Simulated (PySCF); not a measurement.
# Adding and removing an electron: AtC

PBE; basis At cc-pVDZ-PP with ECP60, C cc-pVDZ; scalar-relativistic core potentials; PySCF 2.14. Neutral (UKS): doublet (π ↑), Re = 2.174 Å, ωe = 567 cm⁻¹, De = 3.14 eV, HOMO -4.79 eV, LUMO -4.51 eV.

AtC⁺ (UKS): singlet (closed shell), Re = 2.039 Å, ωe = 729 cm⁻¹. The energies at the minima are -300.38481 hartree for AtC and -300.08565 for AtC⁺.

**Question.** Work out the adiabatic ionisation energy, without and with harmonic zero-point energies (1 hartree = 27.2114 eV, 1 eV = 8065.5 cm⁻¹), and the change of the bond length.

**Answer.** At PBE: 0.29916 hartree = 8.141 eV between the minima; the zero-point term (729.0 − 567.0)/2 cm⁻¹ = +0.010 eV makes it 8.151 eV. Re changes by -13.5 pm against the neutral. The electron leaves a π orbital, and the shorter bond of the ion fits an antibonding orbital, or a change in how ionic the bond is.

These are scalar-relativistic numbers at best; spin–orbit coupling would shift them, the dissociation energy most. States were picked by a PBE0 search and need not be the measured ground states.
